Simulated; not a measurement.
Isomers of CH4BFOSi, relaxed with PBE0-D4/def2-TZVP; electronic energies, one conformer each and not always the lowest. Functionals use def2-TZVPP; CBS adds triple-zeta CCSD(T) − MP2 to the MP2 limit of def2-TZVPP and def2-QZVPP.

(1) Order them by energy at frozen-core CCSD(T)/CBS, lowest first. (An estimate is asked.)
A. `FC1([SiH3])BO1`
B. `F[SiH]1BCO1`
C. `FB1OC[SiH2]1`
D. `O=CB(F)[SiH3]`

(2) How do B3LYP, ωB97M-V, MP2/CBS(def2), r2SCAN-D4 place them (kcal/mol, against `FB1OC[SiH2]1`)? (An estimate is asked.)

Results:

(1) C (0.0 kcal/mol), B (12.7 kcal/mol), D (37.2 kcal/mol), A (60.2 kcal/mol).

(2) The program gave:
```tsv
isomer	B3LYP	ωB97M-V	MP2/CBS(def2)	r2SCAN-D4
`F[SiH]1BCO1`	14.3	13.8	11.7	14.8
`O=CB(F)[SiH3]`	34.1	38.0	40.1	38.7
`FC1([SiH3])BO1`	57.8	58.5	60.5	58.4
```

B3LYP here is the variant with VWN-RPA as its local correlation; programs differ in this.

Wall-clock times of runs on species here: PBE0-D4/def2-TZVP vibrational analysis (4 runs), 1.7 to 3.7 min each. They ran on 2 threads of various Arm Neoverse and Intel Xeon processors. Shared hosts; development build.
